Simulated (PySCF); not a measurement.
## A survey of ¹⁹F NMR shifts

- geometry: PBE0-D3(BJ)/def2-SVP
- PBE0/pcSseg-1 with gauge-including orbitals
- program: PySCF 2.14.0 with density-fitted response routines
- gas phase, single conformer, averaged over atoms made equivalent by symmetry, fast rotation or ring inversion, non-relativistic

Shieldings were converted by a linear fit to measured shifts: ¹⁹F (scatter 6.9 ppm rms, 7.7 ppm with the 5 outliers that the fit left out vs CFCl3, solution or neat liquid, with a term for F on sp3 carbon). Occasional misses reach two or three times the rms, and more in compound classes unlike the fitted ones.

Q: Give the ¹⁹F shifts of `FC(F)(F)C[C@H]1CC[CH2][GeH2]1`, `[CH3][Ge@@H]1[CH2]CC[C@H]1C(F)(F)F`, `[CH3][Ge@@H]1[CH2]C[C@@H](C(F)(F)F)[CH2]1`, `FC(F)(F)[C@@H]1CC[CH2][GeH2][CH2]1`, `[CH3][Ge@@H]1[CH2]C[C@H](C(F)(F)F)[CH2]1`, `C[C@@H]1[CH2][GeH2][CH2][C@H]1C(F)(F)F`, `CO[C@@H](OCF)OC(F)(F)F`, `C[C@@H]1[CH2][GeH2][CH2][C@@H]1C(F)(F)F`.

A: 
```
                                                              compound                               environment  δ (ppm)
                                         FC(F)(F)C[C@H]1CC[CH2][GeH2]1              fluorine of a CF3 group (×3)    -68.8
                                    [CH3][Ge@@H]1[CH2]CC[C@H]1C(F)(F)F              fluorine of a CF3 group (×3)    -62.3
                             [CH3][Ge@@H]1[CH2]C[C@@H](C(F)(F)F)[CH2]1              fluorine of a CF3 group (×3)    -75.8
                                    FC(F)(F)[C@@H]1CC[CH2][GeH2][CH2]1              fluorine of a CF3 group (×3)    -68.2
                              [CH3][Ge@@H]1[CH2]C[C@H](C(F)(F)F)[CH2]1              fluorine of a CF3 group (×3)    -75.5
                                C[C@@H]1[CH2][GeH2][CH2][C@H]1C(F)(F)F              fluorine of a CF3 group (×3)    -72.6
[CH3:1][O:2][C@@H:3]([O:4][CH2:5][F:6])[O:7][C:8]([F:9])([F:10])[F:11]  F9/10/11: fluorine of an OCF3 group (×3)    -58.3
[CH3:1][O:2][C@@H:3]([O:4][CH2:5][F:6])[O:7][C:8]([F:9])([F:10])[F:11]             F6: fluorine on an sp3 carbon   -163.7
                               C[C@@H]1[CH2][GeH2][CH2][C@@H]1C(F)(F)F              fluorine of a CF3 group (×3)    -65.8
```

Q: Order these by ¹⁹F shift, lowest first.
A. [CH3][Ge@@H]1[CH2]CC[C@@H]1C(F)(F)F
B. F[C](F)(F)[GeH2][CH]1CCCC1
C. [NH3+][BH2-]C(F)(F)F

A: C (-69.3 ppm, fluorine of a CF3 group), A (-60.8 ppm, fluorine of a CF3 group), B (-51.7 ppm, fluorine of a CF3 group).

Relativistic effects, spin–orbit coupling among them, are left out; they matter for the fourth-row atoms present and their neighbours.

Cost: 11 timed runs behind this (PBE0/pcSseg-1 NMR shielding; inputs of 11 to 21 atoms) took 9.4 s to 2 min of wall time each (median 67 s), on 1 to 2 threads of various Arm Neoverse and Intel Xeon processors (where recorded). Some hosts were shared, so the times are rough.
